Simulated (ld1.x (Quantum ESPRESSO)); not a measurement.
## Logarithmic derivatives: palladium, TM

palladium (Pd), norm-conserving Troullier–Martins (Kleinman–Bylander form), made with ld1.x (Quantum ESPRESSO) 7.5 (LDA (PZ), scalar-relativistic). Core [Kr], reference 4d10 5s0 5p0. Waves: 5s (bound, empty): rc 2.65 bohr; 5p (bound, empty): rc 2.80 bohr; 4d (bound): rc 1.75 bohr. Local part: all-electron potential smoothed inside 2.00 bohr (lloc = -1). Core correction: a·sin(br)/r model core inside 1.45 bohr.

The phase is arctan(r·u′/u) with u = r·R(r), unwrapped; energies in Ry, scanned from -2 to 5 Ry. A pole is an energy at which the radial function vanishes at the test radius. The pseudo phase is shifted by a multiple of π to meet the all-electron one at the reference energy, and phase errors are pseudo minus all-electron; the curves can meet again beyond the range given. Levels narrower than the energy grid can be missing from the lists of poles.

| channel | radius (bohr) | reference energy (Ry) | poles, all-electron | poles, pseudo | unbroken range about the reference energy with phases within 0.05 rad | phase error 1 Ry above the reference energy (rad) |
| --- | --- | --- | --- | --- | --- | --- |
| s | 3.05 | -0.27 | 1.00 | -0.57, 1.03 | -0.5 to 3.6 | +0.007 |
| p | 3.05 | -0.03 | 1.95 | 1.41, 3.06 | below 1.0 | -0.051 |
| d | 3.05 | -0.32 | -0.17, 3.80 | -0.17, 3.93 | below 1.4 | +0.005 |

Note: ghost state, extra bound levels that the all-electron valence spectrum of the same l lacks: s at -7.9 eV. A true bound ghost makes a file unfit for plane-wave use.

Phases in the p channel:

```csv
E (Ry),all-electron,pseudo
-2.00,1.324,1.321
-1.76,1.306,1.302
-1.52,1.282,1.279
-1.28,1.253,1.250
-1.04,1.214,1.211
-0.80,1.160,1.156
-0.56,1.077,1.074
-0.32,0.940,0.938
-0.08,0.676,0.676
0.16,0.135,0.131
0.40,-0.597,-0.621
0.64,-1.044,-1.081
0.88,-1.262,-1.308
1.12,-1.382,-1.443
1.36,-1.459,-1.549
1.60,-1.513,-1.677
1.84,-1.554,-2.065
2.08,-1.589,-4.183
2.32,-1.619,-4.526
2.56,-1.649,-4.622
2.80,-1.678,-4.673
3.04,-1.709,-4.709
3.28,-1.746,-4.739
3.52,-1.790,-4.766
3.76,-1.850,-4.791
4.00,-1.937,-4.818
4.24,-2.081,-4.848
4.48,-2.361,-4.883
4.72,-2.948,-4.927
4.96,-3.695,-4.989
```

Timing: the calculation behind this took 1.6 s (wall time) on one thread (processor not recorded).
